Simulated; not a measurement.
Consider the cleavage of the B–Al bond: `[BH2][Al]1[CH2][NH]1` + orthosilicic acid → `BO[Si](O)(O)O` + `[CH2]1[NH][AlH]1`.

Program: an electronic-structure code. Geometries: PBE0-D4/def2-TZVP. ΔE: electronic, gas phase. CBS: MP2 limit from def2 TZ/QZ plus the TZ coupled-cluster correction, frozen cores. This one scheme is used for every species. Functionals use def2-TZVPP. HSE06 is defined as in plane-wave codes. Each species was taken in one conformer, which may not be the lowest.

| level | ΔE (eV) |
| --- | --- |
| HSE06-D4 | -1.48 |
| PBE-QIDH | -1.54 |
| BLYP | -1.52 |
| PBE0 | -1.46 |
| CAM-B3LYP | -1.64 |
| MP2/def2-SVP | -1.82 |
| CCSD/def2-TZVPP | -1.55 |
| MP2/def2-QZVPP | -1.62 |

(1) What does CCSD(T)/CBS give? (Best estimate.)

Largest T1 diagnostic among the species: 0.016.

## Answers

(1) The program gave: -1.55 eV. The listed levels differ from it by 0.07, 0.01, 0.03, 0.09, -0.09, -0.27, 0.00, -0.07 eV.

From PBE to PBE0 (25 % exact exchange), in def2-TZVPP and without D4, ΔE moves by −0.05 eV. The D4 term adds −0.04 eV with B3LYP and −0.02 eV with PBE0; it sums over pairs of atoms, weighted by their polarisabilities, and B3LYP, whose exchange is more repulsive, gets the larger term.

B3LYP here is the variant with VWN-RPA as its local correlation; programs differ in this.

CCSD(T)/CBS has its own doubt, a few kJ/mol and more with outer-core shells, so smaller differences from it don't rank the levels.

Wall times of runs on species here (7 to 11 atoms): PBE0-D4/def2-TZVPP single point (4 runs), 1.4 to 5 s each; PBE0-D4/def2-TZVP vibrational analysis (4 runs), 42 s to 4.1 min each. They ran on 2 to 4 threads of Arm Neoverse V1 or Arm Neoverse V2 (where recorded). Some hosts were shared, so the times are rough. The program was a development build.
